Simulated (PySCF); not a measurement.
A GIAO shielding run with PySCF 2.14 (density fitting, non-relativistic, gas phase) on `CC(F)(F)C1=CC1`, C5H6F2:

```
$ OMP_NUM_THREADS=1 python probes_run.py task.json out

{"job": {"kind": "nmr", "xc": "PBE0", "basis": "6-31G", "pop": true}, "charge": 0, "multiplicity": 1}
C     -1.460359    -0.128404    -0.655893
C     -0.562598    -0.241633     0.550163
F     -1.008158     0.608026     1.517446
F     -0.648480    -1.496199     1.062752
C      0.858832     0.070870     0.267506
C      2.097976    -0.298128     0.185590
C      1.814855     1.132306    -0.177521
H     -2.493078    -0.338203    -0.344170
H     -1.155295    -0.853982    -1.421244
H     -1.405357     0.886067    -1.071850
H      2.856354    -1.069079     0.288895
H      2.086763     1.938585     0.521122
H      1.839517     1.442310    -1.234703
```

Hardware: 1 thread of an Arm Neoverse V2, shared host. The job also computes population analyses, field gradients, ring-centre shieldings.

(1) How large is the calculation?

(2) How long does it take, and how much memory does it need?

(3) And these other runs on the same molecule and hardware: GIAO shielding at B97-D/pcSseg-1; GIAO shielding at BLYP/pcSseg-1; GIAO shielding at BP86/pcSseg-1; GIAO shielding at KT2/pcSseg-1; GIAO shielding at LDA/pcSseg-1; GIAO shielding at OPBE/pcSseg-1?

Answers

(1) 54 electrons, 75 basis functions and 672 auxiliary functions.

(2) 6.7 s of wall time, with 14 SCF cycles and 5 response iterations; peak memory 0.49 GiB. Times on a shared host scatter by some tens of per cent.

(3) B97-D/pcSseg-1: 149 functions, 18 s; BLYP/pcSseg-1: 149 functions, 18 s; BP86/pcSseg-1: 149 functions, 18 s; KT2/pcSseg-1: 149 functions, 19 s; LDA/pcSseg-1: 149 functions, 14 s; OPBE/pcSseg-1: 149 functions, 18 s.
